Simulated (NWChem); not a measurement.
```json
[
 {"": "A", "SMILES": "N[SiH]1OCO1", "formula": "CH5NO2Si", "geometry optimised at": "PBE-D3(BJ)/def2-SVP"},
 {"": "B", "SMILES": "[I][Sn][SH]", "formula": "SnHSI, singlet", "geometry optimised at": "PBE0/def2-SVP"},
 {"": "C", "SMILES": "F[SiH]([GeH3])F", "formula": "GeSiH4F2", "geometry optimised at": "PBE-D3(BJ)/def2-SVP"},
 {"": "D", "SMILES": "C=[C](F)[GeH3]", "formula": "C2H5FGe", "geometry optimised at": "PBE0/def2-SVP"}
]
```

Task: Rank by dipole moment, lowest first, as NWChem gives it at PBE/def2-SVP; def2 core potentials past Kr. Flexible species stand in one conformer each, which need not be the lowest.

Result: D (1.02 D), C (1.56 D), A (2.14 D), B (3.16 D)
